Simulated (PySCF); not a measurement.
How good is the calculation?

Geometry (Å), atoms numbered from 1 in this order:
```xyz
9

Br    1.608   -0.317    2.221
C     0.610   -0.009    0.664
C    -0.624   -0.667    0.392
C    -1.151   -0.267   -0.806
S    -0.157    0.893   -1.591
C     0.992    0.869   -0.317
H    -1.085   -1.396    1.058
H    -2.078   -0.597   -1.272
H     1.884    1.491   -0.349
```

Published estimates (parent shift plus substituent increments) and measurements: δ $^{1}$H H8 7.10; H9 7.08; H7 6.88 ppm (estimated from measurements, as parent shift plus tabulated substituent increment; solution, not stated per compound (mostly CDCl3 or CCl4); Pretsch, Buehlmann, Badertscher, Structure Determination of Organic Compounds, 4th ed. (2009)).

Isolated molecule, one computed conformer, non-relativistic Hamiltonian. MPW1PW91/pcSseg-2 with gauge-including orbitals; PBE0-D3(BJ)/def2-SVP structure; PySCF 2.14.0 with density-fitted response routines.

Question: Set the calculated values beside the experiment.

Answer: 
Reference values: estimated from measurements, as parent shift plus tabulated substituent increment (solution, not stated per compound (mostly CDCl3 or CCl4); Pretsch, Buehlmann, Badertscher, Structure Determination of Organic Compounds, 4th ed. (2009)).
```json
{"atoms": "H8", "quantity": "δ $^{1}$H", "reference": "7.10", "computed": "7.39"}
{"atoms": "H9", "quantity": "δ $^{1}$H", "reference": "7.08", "computed": "7.24"}
{"atoms": "H7", "quantity": "δ $^{1}$H", "reference": "6.88", "computed": "7.21"}
```

Computed shifts are σ(ref) − σ with the named reference compound (TMS for H and C) calculated as an isolated molecule at the same level.

Question: How far are the unscaled $^{1}$H shifts from the references?

Answer: Mean signed difference +0.26 ppm, mean absolute 0.26 ppm over 3 comparisons; the largest is +0.33 ppm at H7 (hydrogen on an aromatic CH).

Relativistic effects, spin–orbit coupling among them, are left out; they matter for Br and for the light atoms bonded to it.

Time and hardware: the mPW1PW91/pcSseg-2 NMR shielding run behind this (9 atoms in its input) needed 60 s of wall time on one thread (processor not recorded).
